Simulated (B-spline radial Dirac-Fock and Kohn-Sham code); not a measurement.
X-ray scattering factor of Ra⁺

System: Ra⁺ in the configuration 1s2 2s2 2p6 3s2 3p6 3d10 4s2 4p6 4d10 4f14 5s2 5p6 5d10 6s2 6p6 7s1.

The run's input, task.json:

```json
{"items": [{
  "Z": 88,
  "q": 1,
  "cfg": [[1, 0, 2], [2, 0, 2], [2, 1, 6], [3, 0, 2], [3, 1, 6], [3, 2, 10], [4, 0, 2], [4, 1, 6], [4, 2, 10], [4, 3, 14], [5, 0, 2], [5, 1, 6], [5, 2, 10], [6, 0, 2], [6, 1, 6], [7, 0, 1]],
  "A": 226,
  "rrms": 5.7211,
  "do": ["scatter"],
  "s": [0.0, 0.06, 0.07, 0.09, 0.11, 0.13, 0.16, 0.2, 0.25, 0.31, 0.38, 0.47, 0.58, 0.72, 0.9, 1.11, 1.37, 1.7, 2.1, 2.61, 3.23, 4.0, 4.95],
  "pz": [0, 0.1, 0.14, 0.2, 0.28, 0.39, 0.54, 0.76, 1.1, 1.5, 2.1, 2.9, 4.1, 5.7, 8.0, 11.0, 16.0, 22.0, 31.0, 43.0, 61.0],
  "hv_scatter": [1000, 2000, 5000, 10000, 17479.3, 50000, 100000, 200000]
}]}
```

Command: `python xray_run.py task.json out`

Level of theory: configuration-average Dirac-Fock orbitals; a B-spline atomic structure program. f₀ is the Fourier transform of the spherical electron density, S the Waller-Hartree incoherent function, and s = sin θ/λ.

| s (Å⁻¹) | f₀ | S |
| --- | --- | --- |
| 0 | 87.000 | 0.000 |
| 0.06 | 85.029 | 2.160 |
| 0.07 | 84.397 | 2.747 |
| 0.09 | 82.975 | 3.959 |
| 0.11 | 81.410 | 5.192 |
| 0.13 | 79.758 | 6.436 |
| 0.16 | 77.197 | 8.297 |
| 0.2 | 73.747 | 10.726 |
| 0.25 | 69.567 | 13.661 |
| 0.31 | 64.945 | 16.934 |
| 0.38 | 60.145 | 20.236 |
| 0.47 | 54.715 | 23.920 |
| 0.58 | 48.916 | 28.123 |
| 0.72 | 42.689 | 33.085 |
| 0.9 | 36.333 | 38.628 |
| 1.11 | 30.541 | 43.768 |
| 1.37 | 24.876 | 48.705 |
| 1.7 | 19.660 | 53.924 |
| 2.1 | 15.879 | 59.338 |
| 2.61 | 13.220 | 64.917 |
| 3.23 | 10.748 | 69.695 |
| 4 | 8.060 | 73.578 |
| 4.95 | 5.946 | 76.815 |

f₀ starts at the number of electrons, 87, and has fallen to half at s ≈ 0.70 Å⁻¹. The sum of ⟨r²⟩ over the electrons is 81.46 bohr².

Values without a named source are computed, but for edge energies of neutral atoms, which are taken from tables.
